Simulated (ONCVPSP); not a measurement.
## copper (Cu) ONCV: all-electron and pseudo phase curves

```
Element                 : Cu (Z = 29)
Generator               : ONCVPSP 4.0.1
Type                    : optimised norm-conserving Vanderbilt (ONCV)
Functional              : PBE
Relativity              : scalar-relativistic
Frozen core             : [Ne]
Valence charge          : 19
Reference configuration : 3s2 3p6 3d10 4s1
Partial waves           : 3s+4s: rc 1.05 bohr, ncon 3, nbas 7, qcut 14.8 1/bohr, 2 projectors; 3p: rc 0.80 bohr, ncon 4, nbas 8, qcut 9.2 1/bohr, 2 projectors, debl 2.9 Ha; 3d: rc 1.00 bohr, ncon 3, nbas 7, qcut 18.3 1/bohr, 2 projectors, debl 1.1 Ha
Local potential         : polynomial inside 0.75 bohr (lpopt 4, dvloc0 1 Ha)
Core correction         : Teter function fitted to the true core (icmod 2), fcfact 0.4
```

The phase is arctan(r·R′/R) of the radial function R(r), unwrapped; energies in Ha, scanned from -6 to 5 Ha. A pole is an energy at which the radial function vanishes at the test radius. The pseudo phase is shifted by a multiple of π to meet the all-electron one at the reference energy, and phase errors are pseudo minus all-electron; the curves can meet again beyond the range given. Levels narrower than the energy grid can be missing from the lists of poles.

**Question.** For each channel, where are the poles, and over which energies does the pseudopotential scatter like the atom?

**Answer.**

```
channel  radius (bohr)  reference energy (Ha)  poles, all-electron  poles, pseudo  unbroken range about the reference energy with phases within 0.05 rad  phase error 1 Ha above the reference energy (rad)
      s           1.06                  -0.17                -2.67          -2.67                                                        the whole range                                             +0.000
      p           0.81                  -2.65                 3.29           3.29                                                        the whole range                                             +0.000
      d           1.01                  -0.19                 1.93           1.93                                                        the whole range                                             -0.000
```

Phases in the d channel:

```tsv
E (Ha)	all-electron	pseudo
-5.96	1.156	1.156
-5.68	1.139	1.139
-5.40	1.121	1.121
-5.12	1.101	1.101
-4.84	1.078	1.078
-4.56	1.052	1.052
-4.28	1.022	1.022
-4.00	0.986	0.986
-3.72	0.944	0.944
-3.44	0.894	0.894
-3.16	0.833	0.833
-2.88	0.757	0.757
-2.60	0.661	0.661
-2.32	0.539	0.539
-2.04	0.381	0.381
-1.76	0.182	0.182
-1.48	-0.058	-0.058
-1.20	-0.319	-0.319
-0.92	-0.572	-0.572
-0.64	-0.790	-0.790
-0.36	-0.966	-0.966
-0.08	-1.104	-1.104
0.20	-1.213	-1.213
0.48	-1.300	-1.300
0.76	-1.371	-1.371
1.04	-1.430	-1.430
1.32	-1.480	-1.480
1.60	-1.524	-1.524
1.88	-1.564	-1.564
2.16	-1.600	-1.600
2.44	-1.633	-1.633
2.72	-1.665	-1.665
3.00	-1.696	-1.696
3.28	-1.727	-1.727
3.56	-1.758	-1.758
3.84	-1.790	-1.790
4.12	-1.823	-1.823
4.40	-1.859	-1.858
4.68	-1.897	-1.897
4.96	-1.940	-1.939
```

Time and hardware: the ONCVPSP run behind this took 2.5 s (wall time) on one thread (processor not recorded).
